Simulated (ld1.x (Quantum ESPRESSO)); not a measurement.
**Eu (Z = 63): ultrasoft pseudisation with PBE, scalar-relativistic reference atom.**

* Element: Eu
* Generator: ld1.x (Quantum ESPRESSO) 7.5
* Type: ultrasoft
* Functional: PBE
* Relativity: scalar-relativistic
* Frozen core: [Kr] 4d10
* Valence charge: 17
* Reference configuration: 4f6.5 5s2 5p6 5d0.5 6s2 6p0
* Partial waves: 5s (bound): rcut 2.20, rcutus 2.70 bohr; 6s (bound): rcut 2.20, rcutus 2.70 bohr; 5p (bound): rcut 2.95, rcutus 3.10 bohr; 6p (bound, empty): rcut 2.95, rcutus 3.10 bohr; 5d (bound): rcut 2.70, rcutus 3.20 bohr; 5d channel at 2.95 Ry: rcut 2.70, rcutus 3.20 bohr; 4f (bound): rcut 1.00, rcutus 1.10 bohr; 4f channel at 3.3 Ry: rcut 1.00, rcutus 1.10 bohr
* Local potential: all-electron potential smoothed inside 1.80 bohr (lloc = -1)
* Core correction: Bessel-smoothed model core inside 0.90 bohr
* Augmentation charge: PSQ, radius 0.70 bohr

All-electron outer shells of the reference configuration (PBE, scalar-relativistic, ld1.x):

```csv
shell,level (eV),outermost node (bohr),outermost maximum (bohr)
4p,-261.68,0.30,0.55
4d,-138.06,0.27,0.57
5s,-46.45,0.67,1.23
5p,-25.22,0.72,1.39
4f,-5.42,–,0.59
6s,-3.87,1.65,3.51
5d,-2.11,0.81,2.05
6p,-1.28,1.99,4.74
```

What the tests gave:

* Configuration tests: test run stopped at test 1 of 7 (negative rho)
* Lowest eigenvalue of the overlap operator: -0.54 (p channel); it is negative, so in a basis up to 400 Ry S is not positive definite and the file is unfit for use
* Density cutoff estimated by the generator: 1214 Ry

The ghost test of this file was not conclusive. Its overlap operator is not positive definite in a basis up to 400 Ry (lowest eigenvalue p -0.54), so the file is unfit for use: the generalised eigenproblem breaks down once the basis is large enough, and its test numbers describe a broken file.

Generation and tests took about 1.8 s on one core of a shared server CPU.
